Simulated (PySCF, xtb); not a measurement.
Al(OH)3(PH3) (AlH6O3P), SMILES P.[OH][Al]([OH])[OH] (of its parts, which are bonded in the computed structure), neutral, multiplicity 1.

GFN2-xTB (xtb) at its own geometry gives an orbital gap of 5.48 eV and a dipole moment of 1.89 D.

Coordinates come from a PBE0-D3(BJ)/def2-SVP optimisation. The structure was generated by enumeration; whether it is a known compound was not checked. One conformer was computed; it need not be the lowest.

### Question
What does PBE/def2-TZVP (PySCF) give? (The exact figures need the calculation; the answer reports its results.)

### Answer
gap 5.51 eV (levels -6.39 and -0.88 eV), dipole 2.64 D.
